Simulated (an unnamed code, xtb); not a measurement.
One start, two levels: H6S2Si2 (intended: SMILES [SiH3][SiH](S)S), every atom displaced at random, sigma 0.45 A.

```xyz
10

Si     1.4063    -1.1342     0.5919
Si    -0.1768     1.5330     0.1574
S     -0.0395     1.5370    -1.6605
S     -2.3073     1.0500     0.4784
H      2.3131    -0.4020    -0.1084
H     -0.0633    -2.2967     0.0512
H      0.5255    -1.3935     1.7320
H      0.9477     2.0726     0.6655
H      0.1627    -0.5875    -1.6991
H     -2.7683    -0.3788    -0.2084
```
Charge 0, spin multiplicity 1.

With GFN2-xTB in xtb 6.7.1 the first stationary point (very flat minimum (lowest mode 9 cm⁻¹; its symmetry is not resolved)) lies 198.6 kcal/mol below the start; it ends as a complex of H4Si + H2S2Si (closest contact Si2···H9 3.0 Å), SMILES S=[SiH]S.[SiH4]; point group C1.

Q: What does PBE0/def2-TZVP, restricted in the unnamed code give from the same start?

A: A different structure: the first stationary point (minimum) lies 253.1 kcal/mol below the start; the intended bonds are there; point group Cs.
Bonds (Å): Si1–Si2 2.338, Si1–H5 1.486, Si1–H6 1.490, Si1–H7 1.486, Si2–S3 2.144, Si2–S4 2.144, Si2–H8 1.484, S3–H9 1.344, S4–H10 1.344; angles (°): Si2–Si1–H5 110.8, Si2–Si1–H6 107.6, Si2–Si1–H7 110.9, H5–Si1–H6 108.9, H5–Si1–H7 109.8, H6–Si1–H7 108.9, Si1–Si2–S3 109.9, Si1–Si2–S4 110.0, Si1–Si2–H8 113.5, S3–Si2–S4 115.9, S3–Si2–H8 103.7, S4–Si2–H8 103.7, Si2–S3–H9 94.9, Si2–S4–H10 95.0. GFN2-xTB: Distances between the pieces and their soft modes are only loosely converged. Bonds are judged by distance (1.2 times the sum of covalent radii, 1.32 for bridging hydrogen, 1.5 where pieces are held stiffly; atoms across a flat four-ring of two O, N, S or halogen bridges, and doubly bridged s-block atoms, are not joined).
